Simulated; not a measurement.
Program: an electronic-structure code.

input.yaml

```yaml
crystal:
  periodic: [false, false, false]
  atoms:
    - { symbol: W, position_ang: [-0.142821, -0.609288, -0.159269] }
    - { symbol: O, position_ang: [-0.947552, -0.15392, 1.463767] }
    - { symbol: H, position_ang: [-1.776934, -0.454959, 1.8124] }
    - { symbol: O, position_ang: [1.110152, 0.643907, 0.189425] }
    - { symbol: H, position_ang: [1.420315, 1.478358, 0.522841] }
    - { symbol: H, position_ang: [-1.026656, 0.513698, -1.037559] }
    - { symbol: Cl, position_ang: [-2.195554, -1.684551, -0.662785] }
    - { symbol: F, position_ang: [0.447507, -2.350374, 0.23118] }
    - { symbol: F, position_ang: [0.567273, -0.922092, -1.846038] }
    - { symbol: Br, position_ang: [0.635242, 2.987248, 2.772165] }
    - { symbol: H, position_ang: [-0.203973, 1.851472, 2.792973] }
basis:
  gaussian: { orbitals: def2-SVP }
hamiltonian:
  xc: hf
neb:
  order_check: false
  images: 5
  f_tol: 0.05
  max_iterations: 8
  spring: 20.0
  final_atoms:
    - { symbol: W, position_ang: [-0.0488368, 0.19626632, -0.01565141] }
    - { symbol: O, position_ang: [-1.02293906, 0.0160915, 2.11024459] }
    - { symbol: H, position_ang: [-1.35787575, -0.86224742, 2.25613357] }
    - { symbol: O, position_ang: [1.65097714, -0.03410129, -0.72857342] }
    - { symbol: H, position_ang: [2.3161382, -0.52346814, -0.26131997] }
    - { symbol: H, position_ang: [0.89557292, 0.75925379, 1.20824055] }
    - { symbol: Cl, position_ang: [-2.1517747, -0.85143534, -0.39556445] }
    - { symbol: F, position_ang: [0.39620577, -1.47033059, 0.76121361] }
    - { symbol: F, position_ang: [-0.27679868, 0.88217617, -1.72320974] }
    - { symbol: Br, position_ang: [-0.80901196, 2.54807802, 0.53496594] }
    - { symbol: H, position_ang: [-1.70465808, 0.63921598, 2.33262074] }
  initial_path: idpp
  optimiser: cg
```

Launched with:

```bash
$ dft run input.yaml --threads 4 --pin off --max-ram 5120MiB --backend cpu --events-out ev --progress --plain --runs-dir out
```

Question: What happens when this is run?

Answer: The input was rejected before any iteration.

```
Error: YAML parse error: error: line 38 column 14: unknown variant `cg`, expected one of quadratic_models, fire, lbfgs
  --> <input>:38:14
   |
36 |     - { symbol: H, position_ang: [-1.70465808, 0.63921598, 2.33262074] }
37 |   initial_path: idpp
38 |   optimiser: cg
   |              ^ unknown variant `cg`, expected one of quadratic_models, fire, lbfgs
```

Run time: the run behind this (11 atoms in its input) lasted 0.02 s of wall time on 4 threads of Arm Neoverse V1. The host was shared with other jobs. The program was a development build.
